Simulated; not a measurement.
The numbers below are computed, except where a source is named.
Coulomb parameter of the 3d shell of neutral iron in the model configuration [Ar] 3d4.5 4s2 4p1.5, as a second difference U = [E(n + 0.5) + E(n - 0.5) - 2 E(n)] / (0.5)^2 with all orbitals relaxed. "Bare": the charge of the atom changes with n. "Screened": the 4p shell takes up the change at fixed total charge, which measures U(3d,3d) + U(4p,4p) - 2 U(3d,4p). Code: a radial shooting solver on a logarithmic mesh with Libxc functionals. Model: Dirac Kohn-Sham, PBE, spin-unpolarised, spherical densities, finite nucleus; open shells are shared between the two j in proportion to 2j + 1; Fermi nuclear charge, rms radius 3.7377 fm. Estimate both.

Answer. U(bare) = 13.966 eV, U(screened by 4p) = 6.147 eV, against the Slater integral F0(3d,3d) = 25.258 eV with frozen orbitals. The step up makes a negative ion, whose loosely bound charge lowers the bare value.

Time and hardware: 5 timed runs behind this took 0.11 to 0.12 s of wall time each (median 0.11 s), on one thread (processor not recorded).
